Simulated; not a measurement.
Consider the cleavage of the Si–Si bond: `F[Si](F)(Cl)[SiH2]Cl` + `C[SiH2]N` → `C[SiH2]N[SiH2]Cl` + `F[SiH](F)Cl`.

Gas-phase electronic energies from the program, PBE0-D4/def2-TZVP geometries. CCSD(T)/CBS is the MP2 limit (def2-TZVPP, def2-QZVPP) plus CCSD(T) − MP2 in def2-TZVPP, frozen cores. One conformer a species, not always the lowest.

```
               species  HF/CBS(def2) energy (Eh)
`F[Si](F)(Cl)[SiH2]Cl`               -1697.35848
            `C[SiH2]N`                -385.43101
    `C[SiH2]N[SiH2]Cl`               -1134.58525
         `F[SiH](F)Cl`                -948.24457
```

Question: Work out ΔE.

Answer: ΔE = (-1134.58525) + (-948.24457) − (-1697.35848) − (-385.43101) = -0.04033 Eh = -105.9 kJ/mol. CCSD(T)/CBS gives -92.9 kJ/mol.

Question: What do rigid-rotor, harmonic-oscillator terms from PBE0-D4/def2-TZVP frequencies (298.15 K, 1 bar) make of the CCSD(T)/CBS value? (Best estimate.)

Answer: The calculation gave: ΔZPE = -0.7 kJ/mol, ΔH = -96.6 kJ/mol, ΔS = -10 J/(mol·K), ΔG = -93.7 kJ/mol. Modes under 50 cm⁻¹ make the entropy rough.

Largest T1 diagnostic among the species: 0.011.

From PBE to PBE0 (25 % exact exchange), in def2-TZVPP and without D4, ΔE moves by −8.1 kJ/mol. At CCSD(T), def2-SVP lies −5.7 kJ/mol from the extrapolated value and def2-TZVPP −2.4 kJ/mol.

Wall-clock times of runs on species here (5 to 13 atoms): CCSD(T)/def2-SVP single point (4 runs), 1.6 to 7.5 s each; CCSD(T)/def2-TZVPP single point (4 runs), 21 s to 5.3 min each. They ran on 2 to 4 threads of Arm Neoverse V1 or Arm Neoverse V2 (where recorded). Some hosts were shared with other jobs. The program was a development build.
